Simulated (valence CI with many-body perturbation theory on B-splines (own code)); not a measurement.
**Energy levels of Og XCVI**

Calculated by valence CI with perturbative core correlation (CI+MBPT): five valence electrons over a frozen Dirac-Fock core [Ar], radial functions for each j: 7 s, 7 p, 8 d, 6 f, 4 g, 1 h, with the one-electron correlation potential Σ1 (screened to all orders), the two-electron term Σ2, the three-electron term Σ3, Breit, model QED; selected single and double excitations, second order for the rest, scaled by the run's own slope (own B-spline code, finite nucleus).

The last digits are not significant, and no measured levels were compared; by estimate large intervals hold to a few tenths of a per cent, small ones and those within an open d or f shell to about a per cent. Excitations out of the core, of the other parity, are not computed and may begin above about 477 eV (a cautious bound); beyond it only levels of the ground parity were kept, without lifetimes. Only levels of the ground parity were solved; by the run's estimate the other parity begins above the list, which can be wrong where configurations are misplaced. The start configuration was taken from a lighter ion of the sequence.

Levels 1 to 10 of 10, with energies above the lowest level, (3d3/2^4 3d5/2) J=5/2. "Leading %" is the weight of the configuration and term that name the level; weights of strongly mixed levels are sums over their largest components and can fall short. In the jj column 3d3/2^4 stands for four electrons in 3d with j = 3/2.

```csv
No.,Configuration,Term,J,E (eV),Leading %,g,Leading jj
1,3d⁵,²D,5/2,0.00,30,1.180,3d3/2^4 3d5/2 (100 %)
2,3d⁵,⁴P,5/2,610.18,27,1.276,3d3/2^3 3d5/2^2 (100 %)
3,3d⁵,²H,11/2,623.42,49,1.060,3d3/2^3 3d5/2^2 (100 %)
4,3d⁵,⁴G,7/2,626.56,28,1.139,3d3/2^3 3d5/2^2 (100 %)
5,3d⁵,⁴D,3/2,633.95,36,1.061,3d3/2^3 3d5/2^2 (100 %)
6,3d⁵,²G,9/2,638.15,40,1.099,3d3/2^3 3d5/2^2 (100 %)
7,3d⁵,²D,5/2,648.28,45,1.095,3d3/2^3 3d5/2^2 (100 %)
8,3d⁵,²G,7/2,655.03,39,1.032,3d3/2^3 3d5/2^2 (100 %)
9,3d⁵,²S,1/2,662.41,39,1.622,3d3/2^3 3d5/2^2 (100 %)
10,3d⁵,²D,3/2,695.95,70,0.797,3d3/2^3 3d5/2^2 (100 %)
```

The ionisation energy to 3d⁴ ³P0 of the next ion comes out as 15150 eV. All 10 levels together are meant to be complete up to 477.43 eV.

Cost: the run behind this took 73 s on one thread of Arm Neoverse N1. The host was shared with other jobs, which can slow a run.
